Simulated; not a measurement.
A set of 12 reactions (group exchange), with CCSD(T)/CBS values in kJ/mol:

| reaction | ΔE |
| --- | --- |
| `O[SiH2]/C=C\[SiH](O)O` + `FCCl` → `O[SiH2]C(F)Cl` + `C=C[SiH](O)O` | 14.3 |
| `FCCCl` + `CB[SiH3]` → `CB([SiH3])CCl` + `CF` | -38.7 |
| `C[BH][AlH][SiH2]C` + `CC(C)CO` → `CBC(C)C` + `C[SiH2][AlH][CH2]O` | -32.3 |
| `[SiH3][SiH2][SiH2][GeH3]` + `[SiH3][GeH2][SiH3]` → `[SiH3][GeH2][SiH2][SiH2][GeH3]` + `[SiH3][SiH3]` | -3.3 |
| `N[Si](N)(N)Cl` + `C#N` → `N#C[Si](N)(N)Cl` + NH₃ | 15.5 |
| `B/C([SiH3])=C\Cl` + `C[SiH](O)F` → `BC[SiH](O)F` + `[SiH3]/C=C/Cl` | 3.6 |
| `BO[SiH](C)F` + `C=C` → `BO[SiH](F)C=C` + CH₄ | -4.5 |
| `OC#CCO` + SiH₄ → `OC#CC[SiH3]` + H₂O | -91.0 |
| `N#[C][AlH][Cl]` + `OCO[SiH2]O` → `O[SiH2][AlH][Cl]` + `N#COCO` | 277.5 |
| `NBO` + `N#CC[SeH]` → `NB(O)[SeH]` + `CC#N` | -105.8 |
| `S[Si]S` + CH₄ → `C[Si]S` + H₂S | 105.9 |
| `[OH][SnH]([F])[F]` + CH₄ → `[CH3][SnH]([OH])[F]` + H–F | 64.8 |

Calculated with an electronic-structure code (gas phase, PBE0-D4/def2-TZVP geometries, no zero-point term in ΔE). CCSD(T)/CBS adds triple-zeta CCSD(T) − MP2 to the extrapolated MP2 energy (def2 sets, frozen cores). This one scheme is used for every species. Double bonds are as drawn, so ΔE can hold a change between cis and trans. DFT in def2-TZVPP. B3LYP here is the variant with VWN-RPA as its local correlation; programs differ in this. def2 core potentials past Kr. For Ge, Se, Sn outer-core shells are correlated without core-valence functions, which leaves a few kJ/mol of doubt a bond. Scalar relativity is left out up to krypton. One conformer a species, not always the lowest. Close contacts that the SMILES don't draw, and that count in the energies: Cl···B 2.32 Å in `CB([SiH3])CCl`.

Problem. Give the mean, mean absolute and largest difference (level minus CCSD(T)/CBS, kJ/mol) for: PBE-D4, r2SCAN-D4, PBE0-D4, PBE, r2SCAN, PBE0, B3LYP, MP2/def2-TZVPP, SCS-MP2/def2-TZVPP, CCSD/def2-TZVPP, CCSD(T)/def2-TZVPP, MP2/def2-QZVPP, SCS-MP2/def2-QZVPP, HF/CBS(def2). (Best estimate.)

Solution. The program gave:
```csv
level,mean,mean absolute,largest
PBE-D4,-2.8,8.7,-56.7
r2SCAN-D4,0.1,5.8,-26.1
PBE0-D4,-2.4,5.8,-42.0
PBE,-1.8,8.9,-58.1
r2SCAN,0.5,5.9,-26.4
PBE0,-1.4,6.6,-43.0
B3LYP,2.5,7.4,-23.0
MP2/def2-TZVPP,-0.2,3.8,10.7
SCS-MP2/def2-TZVPP,1.9,3.1,10.3
CCSD/def2-TZVPP,1.1,2.4,7.9
CCSD(T)/def2-TZVPP,0.5,2.1,7.0
MP2/def2-QZVPP,-0.4,4.0,12.6
SCS-MP2/def2-QZVPP,1.8,3.0,12.3
HF/CBS(def2),6.9,9.1,26.1
```

The largest T1 diagnostic in the set is 0.015, for `S[Si]S` (customary mark 0.02).

CCSD(T)/CBS is a level of theory with its own doubt, and the functionals carry their triple-zeta basis error, so these figures describe this set and don't rank the functionals.

Wall times of runs on species here (2 to 17 atoms): PBE-D4/def2-TZVPP single point (46 runs), 0.2 to 9 s each on 2 to 8 threads, plus one NVIDIA H100 GPU for 2 of the runs; r2SCAN-D4/def2-TZVPP single point (46 runs), 0.45 to 15 s each on 2 to 8 threads, plus one NVIDIA H100 GPU for 2 of the runs; PBE0-D4/def2-TZVP relaxation (45 runs), 0.6 s to 2.2 min each on 2 to 8 threads, plus one NVIDIA H100 GPU for 3 of the runs; PBE0-D4/def2-TZVP vibrational analysis (34 runs), 0.8 s to 4.8 min each on 2 to 8 threads, plus one NVIDIA H100 GPU for one of the runs. They ran on various AMD EPYC, Arm Neoverse and Intel Xeon processors (where recorded). Some hosts and some GPUs were shared, and the program was a development build.
